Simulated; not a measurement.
The numbers below are computed, except where a source is named.
Task: Isoelectronic series with 15 electrons, each ion in its NIST ground configuration. Level of theory: Dirac Kohn-Sham, BLYP, spin-unpolarised, spherical densities, point nucleus; open shells fill j = l - 1/2 first (a radial shooting solver on a logarithmic mesh with Libxc functionals). Total energies (hartree) and mean radii <r> (bohr):

ion    configuration  E (hartree)   3p3/2   3p1/2
Pr44+   [Ne] 3s2 3p3   -7451.7912  0.2426  0.2334
Pm46+   [Ne] 3s2 3p3   -8018.7695  0.2331  0.2236
Eu48+   [Ne] 3s2 3p3   -8609.7344  0.2242  0.2145
Tb50+   [Ne] 3s2 3p3   -9225.2079  0.2160  0.2060
Ho52+   [Ne] 3s2 3p3   -9865.7520  0.2084  0.1980
Tm54+   [Ne] 3s2 3p3  -10531.9722  0.2012  0.1906
Lu56+   [Ne] 3s2 3p3  -11224.5215  0.1945  0.1835
Ta58+   [Ne] 3s2 3p3  -11944.1057  0.1882  0.1769
Re60+   [Ne] 3s2 3p3  -12691.4880  0.1823  0.1706
Ir62+   [Ne] 3s2 3p3  -13467.4961  0.1767  0.1647
Au64+   [Ne] 3s2 3p3  -14273.0284  0.1714  0.1591
Tl66+   [Ne] 3s2 3p3  -15109.0631  0.1664  0.1537
Bi68+   [Ne] 3s2 3p3  -15976.6672  0.1617  0.1486
At70+   [Ne] 3s2 3p3  -16877.0078  0.1572  0.1437
Fr72+   [Ne] 3s2 3p3  -17811.3653  0.1529  0.1390
Ac74+   [Ne] 3s2 3p3  -18781.1486  0.1489  0.1345
Np78+   [Ne] 3s2 3p3  -20833.3858  0.1413  0.1261
Am80+   [Ne] 3s2 3p3  -21919.4849  0.1377  0.1221
Bk82+   [Ne] 3s2 3p3  -23048.3590  0.1343  0.1183
Es84+   [Ne] 3s2 3p3  -24222.4226  0.1311  0.1146

Estimate the row of Pa76+ ([Ne] 3s2 3p3).

Result: E (hartree) -19787.9138; 3p3/2 0.1450; 3p1/2 0.1302.

Timing: 21 timed runs behind this took 0.07 s of wall time each, on one thread (processor not recorded).
